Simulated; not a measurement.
Reaction (redistribution): `CB(C)[SiH2]N` + `B[SiH2]C=N` → `N=C[SiH2][SiH2]N` + `BB(C)C`

Computed with an electronic-structure code on PBE0-D4/def2-TZVP structures; ΔE is electronic, products minus reactants. CBS: MP2 limit from def2 TZ/QZ plus the TZ coupled-cluster correction, frozen cores. DFT in def2-TZVPP. One conformer a species, not always the lowest.

`CB(C)[SiH2]N`:

Z-matrix (Å, degrees):
```
C
B 1 1.562
H 1 1.093 2 115.0
H 1 1.094 2 114.7 3 -128.9
H 1 1.103 2 104.7 3 115.3
C 2 1.564 1 120.1 3 151.0
Si 2 2.030 1 121.4 3 -29.9
H 6 1.102 2 104.7 1 -87.9
H 6 1.093 2 115.9 1 155.8
H 6 1.095 2 114.0 1 27.2
N 7 1.734 2 119.4 1 8.6
H 7 1.495 2 109.0 1 130.4
H 7 1.497 2 107.1 1 -113.9
H 11 1.008 7 119.7 2 -59.9
H 11 1.007 7 118.9 2 80.6
```

`B[SiH2]C=N`:

Cartesian coordinates in Å:
```
B 0.463 0.152 -1.882
Si -0.475 0.494 -0.142
C -0.073 -0.826 1.161
N 0.428 -0.617 2.307
H 0.553 -0.966 -2.298
H 0.918 1.031 -2.552
H -1.935 0.413 -0.461
H -0.195 1.813 0.491
H -0.272 -1.876 0.909
H 0.587 0.381 2.467
```

`N=C[SiH2][SiH2]N`:

Z-matrix (Å, degrees):
```
Si
C 1 1.900
Si 1 2.343 2 108.5
H 1 1.492 2 107.4 3 -122.7
H 1 1.491 2 106.9 3 122.9
N 2 1.271 1 119.8 3 -10.1
H 2 1.101 1 119.0 3 170.4
N 3 1.717 1 106.0 2 42.6
H 3 1.490 1 110.7 2 161.3
H 3 1.498 1 107.8 2 -83.1
H 6 1.022 2 111.8 1 -179.4
H 8 1.007 3 120.7 1 173.7
H 8 1.012 3 115.2 1 -46.0
```

`BB(C)C`:

Cartesian coordinates in Å:
```
B 0.530 1.636 0.475
B 0.039 0.121 0.035
C -0.714 -0.815 1.052
C 0.310 -0.431 -1.414
H 1.582 1.838 1.019
H -0.140 2.613 0.273
H -1.227 -0.317 1.877
H 0.071 -1.440 1.506
H -1.404 -1.508 0.561
H -0.605 -0.210 -1.984
H 0.426 -1.519 -1.439
H 1.133 0.033 -1.960
```

```csv
species,ωB97M-V energy (Eh)
`CB(C)[SiH2]N`,-451.29958
`B[SiH2]C=N`,-410.70397
`N=C[SiH2][SiH2]N`,-731.37337
`BB(C)C`,-130.64739
```

(1) Work out ΔE.

Largest T1 diagnostic among the species: 0.014.

Answers

(1) ΔE = (-731.37337) + (-130.64739) − (-451.29958) − (-410.70397) = -0.01721 Eh = -0.47 eV. CCSD(T)/CBS gives -0.45 eV.

The D4 term adds −0.04 eV with B3LYP and −0.02 eV with PBE0; it sums over pairs of atoms, weighted by their polarisabilities, and B3LYP, whose exchange is more repulsive, gets the larger term.

B3LYP here is the variant with VWN-RPA as its local correlation; programs differ in this.

Wall times of runs on species here (10 to 15 atoms): PBE0-D4/def2-TZVPP single point (4 runs), 2.6 to 3.9 s each; B97M-V/def2-TZVPP single point (3 runs), 8 to 10 s each; wB97M-V/def2-TZVPP single point (4 runs), 11 to 15 s each; PBE0-D4/def2-TZVP relaxation (4 runs), 22 to 77 s each; PBE0-D4/def2-TZVP vibrational analysis (3 runs), 2 to 3.1 min each; CCSD(T)/def2-TZVPP single point (4 runs), 63 s to 7.3 min each. They ran on 2 to 4 threads of Arm Neoverse V1 or Arm Neoverse V2 (where recorded). Some hosts were shared with other jobs. The program was a development build.
